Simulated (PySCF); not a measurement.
**Shieldings and the share of exact exchange**

Molecule: SMILES [F][GeH]([F])[F], F$_{3}$GeH.

Bonds (- single, = double, # triple, : aromatic): F1-Ge2 1.713 Å, Ge2-F3 1.713 Å, Ge2-F4 1.712 Å. Ge2 carries H5.

GIAO shieldings (ppm, equivalent atoms averaged) in PySCF on the PBE0-D3(BJ)/def2-SVP geometry, basis pcSseg-2, gas phase, non-relativistic:

| functional | exact exchange (%) | σ(F1/F3/F4) | σ(Ge2) |
| --- | --- | --- | --- |
| BLYP | 0 | 300.2 | 1330.1 |
| BP86 | 0 | 301.7 | 1329.3 |
| PBE | 0 | 302.0 | 1338.2 |
| PBE0 | 25 | 329.9 | 1414.6 |
| mPW1PW91 | 25 | 330.1 | 1410.9 |
| BHandHLYP | 50 | 350.2 | 1481.9 |
| HF | 100 | 386.3 | 1629.6 |

Question: Fit each shielding as a line in the percentage of exact exchange.

Answer: σ(F1/F3/F4) = 304.0 + 0.86 x (rms 3.5 ppm); σ(Ge2) = 1334.4 + 2.97 x (rms 3.8 ppm). The functionals also differ in their semilocal parts, which the line can't hold; Hartree–Fock has no correlation at all.

Question: What does the line predict for B3LYP (20 %), and what does the run give?

Answer: σ(F1/F3/F4): 321.2 predicted, 322.8 computed; σ(Ge2): 1393.8 predicted, 1389.7 computed ppm.

Cost: 8 timed runs behind this (inputs of 5 atoms) took 7.3 to 16 s of wall time each (median 12 s), on one thread of Arm Neoverse V1. Among them: HF/pcSseg-2 NMR shielding, 7.3 s; PBE/pcSseg-2 NMR shielding, 16 s. This isn't a like-for-like benchmark. The hosts were shared with other jobs, which can slow a run.
